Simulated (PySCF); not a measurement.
This quintet is an excited state, 1.00 eV above the relaxed singlet at the level B3LYP-D3(BJ)/def2-TZVP // r2SCAN-D4/def2-SVP (PySCF).

Cartesian coordinates (Å):
```xyz
23

Co     0.0522     0.0422     0.0157
O     -1.6224    -1.1446     0.2624
H     -2.4857    -0.9104     0.6608
H     -1.6952    -2.0982     0.0521
O      0.4671    -1.1485    -1.6221
H      1.3367    -1.3737    -2.0114
H     -0.1883    -1.5698    -2.2154
N      1.7475     1.2774    -0.4152
H      2.6298     0.9354    -0.0057
H      1.6685     2.2531    -0.0933
H      1.9405     1.3495    -1.4254
N     -0.4167     1.1245     1.8032
H     -1.0692     1.9096     1.6585
H      0.3933     1.5407     2.2854
H     -0.8724     0.5358     2.5165
N     -1.0797     1.3790    -1.2482
H     -1.0831     2.3759    -0.9877
H     -2.0737     1.1119    -1.3008
H     -0.7524     1.3633    -2.2254
N      1.1842    -1.2962     1.2781
H      0.5848    -1.7992     1.9491
H      1.9288    -0.8759     1.8536
H      1.6505    -2.0386     0.7359
```
Charge +3, spin multiplicity 5.

### Question
What charge on the central atom (meta-Löwdin), total energy, highest occupied spin orbital, charge on the central atom (Mulliken) and spin population on the central atom (Mulliken) does PySCF with TPSSh-D3(BJ)/def2-TZVP // r2SCAN-D4/def2-SVP give?

### Answer

The charge on the central atom (meta-Löwdin) is 1.49 e and the total energy is -47921.07 eV. The highest occupied spin orbital is -20.57 eV. The charge on the central atom (Mulliken) comes out as 0.64 e and the spin population on the central atom (Mulliken) is 3.18.
